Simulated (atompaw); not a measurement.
**Building the PAW (atompaw) potential for Sb (Z = 51) (PBE, scalar-relativistic).**

```
Element                 : antimony
Generator               : atompaw 4.2.0.5
Type                    : PAW
Functional              : PBE
Relativity              : scalar-relativistic
Frozen core             : [Ar] 3d10 4s2
Valence charge          : 21
Reference configuration : 4p6 4d10 5s2 5p3
Partial waves           : 5s (bound): rc 1.80 bohr; 5s channel at -0.6 Ry: rc 1.80 bohr; 4p (bound): rc 1.10 bohr; 5p (bound): rc 1.85 bohr; 4d (bound): rc 1.85 bohr; 4d channel at -1.95 Ry: rc 1.85 bohr
Local potential         : vpsmatchnc scheme with l = 3 at 0 Ry, radius 1.40 bohr
Core correction         : smooth core density matched at 1.35 bohr
Augmentation charge     : sinc compensation charge, radius 1.80 bohr; PAW radius 1.85 bohr; waves and projectors: custom rrkj gramschmidtortho
```

All-electron outer shells of the reference configuration (PBE, scalar-relativistic, ld1.x):

| shell | level (eV) | outermost node (bohr) | outermost maximum (bohr) |
| --- | --- | --- | --- |
| 3d | -515.87 | – | 0.24 |
| 4s | -148.83 | 0.39 | 0.73 |
| 4p | -101.79 | 0.39 | 0.76 |
| 4d | -33.51 | 0.38 | 0.84 |
| 5s | -12.83 | 0.95 | 1.90 |
| 5p | -4.83 | 1.04 | 2.35 |

Question: Does the generator finish with these settings?

Answer: Yes, a potential is produced.

Question: Estimate the cutoffs (Ry, on a coarse ladder) from which the occupation-weighted sum of valence levels, in a spherical-Bessel basis at the reference potential, stays within 10 and 1 mRy of its value at 400 Ry.

Answer: 70 Ry and 140 Ry.

Question: What does a ghost test show?

Answer: Ghost states, extra bound levels that the all-electron valence spectrum of the same l lacks: s at -1013.4 eV, s at -48.5 eV, d at -40.6 eV. A true bound ghost makes a file unfit for plane-wave use.

Question: Is the overlap operator S = 1 + Σ q|β⟩⟨β| positive definite (Bessel basis up to 400 Ry)?

Answer: Yes: its lowest eigenvalue is 0.29 (s channel).

Question: Which valence shell sets the plane-wave cutoff?

Answer: 4p: its level needs 80 Ry to come within 1 mRy, against 30 Ry for 4d.

Cost: the atompaw run behind this took 9 s of wall time on one thread of Intel Xeon Platinum 8259CL. The command was `atompaw < Sb.input > Sb.log`. The machine was shared, so the time is rough.
